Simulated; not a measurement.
Kinetic energies: the exact non-interacting value of the Kohn-Sham orbitals and orbital-free approximations, in hartree. Species: Mn [Ar] 3d5 4s2; Rf3+ [Rn] 5f14 7s1. All-electron calculation, non-relativistic Kohn-Sham, exchange-only LDA, spin-polarised, spherical densities, point nucleus. Program: a radial shooting solver on a logarithmic mesh with Libxc functionals. Every spin shell is full or empty, so the densities are truly spherical. Functionals are evaluated on that one density, not self-consistently.

| functional | Mn | Rf3+ |
|---|---|---|
| exact | 1146.58 | 34317.3 |
| Thomas-Fermi | 1070.5 | 32866 |
| von Weizsacker | 603.67 | 11113 |
| TF + vW/5 | 1191.2 | 35088 |
| LC94 | 1146.2 | 34331 |
| APBEK | 1147.4 | 34336 |
| revAPBEK | 1150.5 | 34377 |
| Perdew 92 | 1137.7 | 34103 |
| Thakkar | 1141.9 | 34028 |
| Pearson | 1131.1 | 34057 |
| LKT | 1437.4 | 39265 |
| DePristo-Kress | 1145.3 | 34250 |

Timing: of two timed runs behind this, the shorter needed 0.23 s of wall time and the longer 0.49 s, on one thread of Arm Neoverse N1. The hosts were shared, so the times are rough.
